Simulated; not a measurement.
C3H6AlFSi can be A, `F[C]1=C([SiH3])[CH2][AlH]1`, or B, `FC[C]1=[C]([SiH3])[AlH]1`.

Computed with an electronic-structure code on PBE0-D4/def2-TZVP structures; ΔE is electronic, products minus reactants. CCSD(T)/CBS adds triple-zeta CCSD(T) − MP2 to the extrapolated MP2 energy (def2 sets, frozen cores). Functionals use def2-TZVPP. B3LYP here is the variant with VWN-RPA as its local correlation; programs differ in this. Each species was taken in one conformer, which may not be the lowest.

A:

```xyz
12

F    -2.011   -0.186   -1.507
C    -0.730    0.096   -1.259
C    -0.162   -0.037   -0.041
Si   -0.976   -0.618    1.539
C     1.318    0.365   -0.090
Al    0.942    0.719   -1.988
H    -0.849    0.455    2.563
H    -2.408   -0.951    1.343
H    -0.249   -1.816    2.039
H     1.549    1.204    0.571
H     1.987   -0.458    0.172
H     1.590    1.228   -3.343
```

B:

Z-matrix (Å, degrees):
```
C
C 1 1.471
F 1 1.389 2 112.6
H 1 1.096 2 110.3 3 120.3
H 1 1.096 2 110.3 3 -120.3
C 2 1.374 1 129.4 3 -0.1
Al 2 1.856 1 162.1 3 179.9
Si 6 1.859 2 131.5 1 0.0
H 7 1.567 2 156.5 1 0.0
H 8 1.487 6 111.4 2 -61.0
H 8 1.488 6 109.0 2 -179.8
H 8 1.487 6 111.3 2 61.4
```

**Question.** Which is lower in electronic energy at CCSD(T)/CBS, and by how much? (Best estimate.)

**Answer.** Computed: A, by 62.6 kJ/mol.

**Question.** Give E(B) − E(A) in kJ/mol with r2SCAN-D4, B3LYP-D4, PBE-D4, CCSD/def2-TZVPP, CCSD(T)/def2-TZVPP, B3LYP, HF/def2-TZVPP. (Best estimate.)

**Answer.** The program gave: r2SCAN-D4 62.9, B3LYP-D4 63.0, PBE-D4 69.5, CCSD/def2-TZVPP 63.1, CCSD(T)/def2-TZVPP 64.2, B3LYP 62.7, HF/def2-TZVPP 53.5. None reverses the order clearly.

Largest T1 diagnostic: 0.013.

In def2-TZVPP, CCSD(T) changes the Hartree–Fock value by +10.7 kJ/mol (the triples alone add +1.0 kJ/mol) and MP2 changes it by +11.0 kJ/mol.

Wall-clock times of runs on species here (12 atoms): PBE-D4/def2-TZVPP single point (2 runs), 3.2 to 3.4 s each; PBE0-D4/def2-TZVPP single point (2 runs), 4.2 to 4.3 s each; r2SCAN-D4/def2-TZVPP single point (2 runs), 6.5 s each; B3LYP-D4/def2-TZVPP single point (2 runs), 6.5 to 7 s each; PBE0-D4/def2-TZVP relaxation (2 runs), 38 s to 2 min each; CCSD(T)/def2-TZVPP single point (2 runs), 4.4 to 4.5 min each. They ran on 4 threads of Arm Neoverse V1 or Arm Neoverse V2. The hosts were shared, so the times are rough. The program was a development build.
